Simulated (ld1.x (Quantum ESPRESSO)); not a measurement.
At TM: all-electron and pseudo phase curves

```json
{"Element": "At", "Generator": "ld1.x (Quantum ESPRESSO) 7.5", "Type": "norm-conserving Troullier–Martins (Kleinman–Bylander form)", "Functional": "LDA (PZ)", "Relativity": "scalar-relativistic", "Frozen core": "[Xe] 4f14", "Valence charge": "17", "Reference configuration": "5d10 6s1.5 6p5.5", "Partial waves": "6p (bound): rc 1.65 bohr; 5d (bound): rc 1.90 bohr; 5f channel at 0.05 Ry: rc 1.85 bohr; 6s (bound): rc 1.40 bohr", "Local potential": "the s channel", "Core correction": "Bessel-smoothed model core inside 0.62 bohr"}
```

The phase is arctan(r·u′/u) with u = r·R(r), unwrapped; energies in Ry, scanned from -5 to 5 Ry. A pole is an energy at which the radial function vanishes at the test radius. The pseudo phase is shifted by a multiple of π to meet the all-electron one at the reference energy, and phase errors are pseudo minus all-electron; the curves can meet again beyond the range given. Levels narrower than the energy grid can be missing from the lists of poles.

```csv
channel,radius (bohr),reference energy (Ry),"poles, all-electron","poles, pseudo",unbroken range about the reference energy with phases within 0.05 rad,phase error 1 Ry above the reference energy (rad)
s,2.04,-1.48,1.61,"0.73, 3.82",below 0.5,-0.014
p,2.04,-0.53,4.48,4.00,the whole range,-0.012
d,2.04,-2.98,-2.61,-2.60,below 1.0,+0.004
f,2.04,0.05,3.50,3.62,the whole range,+0.006
```

Phases in the f channel:

```csv
E (Ry),all-electron,pseudo
-5.00,1.367,1.367
-4.74,1.362,1.362
-4.48,1.357,1.357
-4.22,1.351,1.351
-3.96,1.345,1.345
-3.70,1.338,1.339
-3.44,1.331,1.331
-3.18,1.323,1.323
-2.92,1.315,1.315
-2.66,1.305,1.305
-2.40,1.294,1.294
-2.14,1.282,1.282
-1.88,1.267,1.268
-1.62,1.251,1.251
-1.36,1.232,1.232
-1.10,1.209,1.210
-0.84,1.182,1.182
-0.58,1.147,1.147
-0.32,1.103,1.103
-0.06,1.045,1.045
0.20,0.964,0.964
0.46,0.845,0.845
0.72,0.658,0.659
0.98,0.353,0.358
1.24,-0.103,-0.091
1.50,-0.589,-0.573
1.76,-0.940,-0.923
2.02,-1.156,-1.141
2.28,-1.293,-1.279
2.54,-1.386,-1.372
2.80,-1.453,-1.440
3.06,-1.505,-1.491
3.32,-1.546,-1.531
3.58,-1.581,-1.565
3.84,-1.612,-1.595
4.10,-1.641,-1.621
4.36,-1.667,-1.645
4.62,-1.693,-1.668
4.88,-1.719,-1.690
```

The calculation behind this needed 2.9 s on one thread (processor not recorded).
